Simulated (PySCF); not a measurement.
Identify the compound

An unknown has the formula C$_{4}$H$_{11}$NOSi$_{3}$. Its calculated NMR data are:

¹H NMR (300 MHz, computed): δ 9.77 (s, 1H), 4.20 (m, 1H), 3.95 (d, 3H), 3.75 (d, 3H), 1.73 (s, 3H).

¹³C{¹H} NMR (computed): δ 210.6, 123.6, 32.6, 20.5.

Relativity neglected, gas phase, rapidly exchanging positions averaged, a single conformation. GFN2-xTB geometry; σ from GIAO-PBE0/pcSseg-1; PySCF.

Scale: ¹H (σref 31.72), ¹³C (σref 186.93) against TMS (reference shieldings calculated alike).

Problem. Deduce the structure.

Solution. 
The formula gives 3 degrees of unsaturation (no ring in the answer). 4 carbon signals for 4 carbons: no two carbons are equivalent. Carbon types of the structure: 2 × C, 1 × CH, 1 × CH3, leaving 7 H on heteroatoms. δC 210.6: aldehyde carbonyl carbon; low-lying n→π* states of the double bond to the heteroatom give a large paramagnetic term (-273 ppm). δC 123.6: nitrile carbon; this is the usual window of a C≡N carbon, which has no attached hydrogen. δC 32.6: fully substituted sp3 carbon bonded to Si, α to a carbonyl; α to the electron-withdrawing carbonyl group. δC 20.5: methyl carbon; saturated and bonded to C and H only. δH 9.77: hydrogen on an aldehyde carbonyl carbon; the formyl region, downfield of aromatic protons. δH 4.20: hydrogen on a silicon bonded to C, 2 Si. δH 1.73: hydrogen on a methyl carbon.

The compound is SMILES C[C@@](C#N)(C=O)[SiH]([SiH3])[SiH3].

The data come from this structure; uniqueness wasn't tested.

Shifts are as computed. Against solution values, carbons near 30 ppm lie about +3 ppm off and those near 130 ppm about +5 ppm. Of 1211 compounds with measured shifts, 218 miss one by over three times the rms of a fit or turn the order of signals round; such compounds aren't used in these exercises. No couplings were computed; multiplicities are counted from neighbouring protons, with m where these are inequivalent, close in shift, in a saturated or five-membered ring or joined by F or P, and br s for small geminal =CH2 splittings.

The PBE0/pcSseg-1 NMR shielding run behind this (20 atoms in its input) needed 1.7 min of wall time on one thread of Intel Xeon at 2.7 GHz, with a peak memory of 1 GiB. The host was shared with other jobs.
